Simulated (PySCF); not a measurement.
**17O chemical shifts**

- σ from GIAO-PBE0/pcSseg-1
- GFN2-xTB geometry
- program: PySCF 2.14.0 with density-fitted response routines
- single conformer, non-relativistic, isolated molecule, averaged over atoms made equivalent by symmetry, fast rotation or ring inversion

Shieldings were converted by a linear fit to measured shifts: 17O: δ = 266.70 − 0.911σ (rms 10.7 ppm, 155 shifts, 12.2 ppm with the 3 outliers that the fit left out vs liquid water, solution or neat liquid). A few per cent of atoms miss by over 2 rms, more outside the fitted compound classes.

(1) Give the 17O shifts of `F/C=C/O/C=C(\F)OC(F)F`, `O=C1[SiH2]O[SiH2][C@H]1F`.

(2) Match the shifts 610.4, 495.0, 385.0, 345.9, 299.6, -5.6 ppm to `C=Cc1ccc(F)c[n+]1[O-]`, `C=C/C(Cl)=C/C(=O)Cl`, `C#C[C@@]1(F)C[SiH2]O[SiH2]1`, `C=CC[C@@H](F)C(=O)NC`, `CC(=O)C#CC(Cl)Cl`, `Clc1ncon1`.

Answers

(1) 
```
                                                               compound                                      environment  δ (ppm)
[F:1]/[CH:2]=[CH:3]/[O:4]/[CH:5]=[C:6](\[F:7])[O:8][CH:9]([F:10])[F:11]                                 O8: ether oxygen    109.5
[F:1]/[CH:2]=[CH:3]/[O:4]/[CH:5]=[C:6](\[F:7])[O:8][CH:9]([F:10])[F:11]                                 O4: ether oxygen     58.4
                         [O:1]=[C:2]1[SiH2:3][O:4][SiH2:5][C@H:6]1[F:7]                              O1: carbonyl oxygen    758.5
                         [O:1]=[C:2]1[SiH2:3][O:4][SiH2:5][C@H:6]1[F:7]  O4: oxygen bonded to 2 Si, in a 5-membered ring    -31.2
```

(2) 610.4: CC(=O)C#CC(Cl)Cl (ketone oxygen); 495.0: C=C/C(Cl)=C/C(=O)Cl (carbonyl oxygen); 385.0: C=Cc1ccc(F)c[n+]1[O-] (oxygen bonded to N); 345.9: Clc1ncon1 (aromatic ring oxygen); 299.6: C=CC[C@@H](F)C(=O)NC (amide-type carbonyl oxygen); -5.6: C#C[C@@]1(F)C[SiH2]O[SiH2]1 (oxygen bonded to 2 Si, in a 5-membered ring).

In solution the two oxygens of a carboxylic acid give one averaged line by proton exchange, and hydrogen bonding shields acid and N–H amide carbonyl oxygens by tens of ppm; neither is in these numbers.

Cost: 8 timed runs behind this (PBE0/pcSseg-1 NMR shielding; inputs of 7 to 19 atoms) needed 9.9 s to 2.1 min of wall time each (median 35 s), on one thread of Arm Neoverse V1 or Arm Neoverse V2 (where recorded). Some hosts were shared with other jobs.
